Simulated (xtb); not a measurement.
xtb input:

```bash
xtb mol.xyz --gfn 2 --sp --chrg 0 --uhf 0
```
mol.xyz:
```
7

C      1.08331416    -0.36964599     0.01428232
C     -0.11449762     0.29184644    -0.57145929
O     -1.13643185     0.27846473     0.23147453
H      1.39523303    -1.17287007    -0.65956252
H      1.90627708     0.35094910     0.01626492
H      0.93967941    -0.77368304     1.03389627
H     -0.96263393    -0.16531657     1.10066690
```

What final total energy does it print?

-10.28221 Eh (GFN2-xTB).
